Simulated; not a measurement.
Ne+, configuration 1s1.75 2s2 2p5.25 (fractional occupations, a model configuration). Method: scalar-relativistic Kohn-Sham, LDA (Slater exchange, Perdew-Wang correlation), spin-polarised, spherical densities, finite nucleus; open shells are filled with parallel spins first; Fermi nuclear charge, rms radius 3.0055 fm; computed with a radial shooting solver on a logarithmic mesh with Libxc functionals.

Normalised radial functions P(r) = r R(r), r in bohr:

```
   r/bohr * 1s up (the largest magnitude, 2.26, reaches the edge; | marks zero)
  0.01269 |                *
  0.01733 |                     *
  0.02349 |                           *
  0.03209 |                                  *
  0.04384 |                                         *
  0.05942 |                                                *
  0.08118 |                                                     *
   0.1109 |                                                      *
   0.1503 |                                                  *
   0.2053 |                                        *
   0.2805 |                           *
   0.3802 |              *
   0.5194 |     *
   0.7096 |*
   0.9616 *
    1.314 *
    1.795 *
    2.432 *
    3.323 *
```

1s up: eigenvalue -871.80 eV, 0 radial nodes, <r> = 0.157 bohr, 90 % of the charge inside 0.281 bohr.

The calculation behind this took 0.07 s of wall time on one thread (processor not recorded).
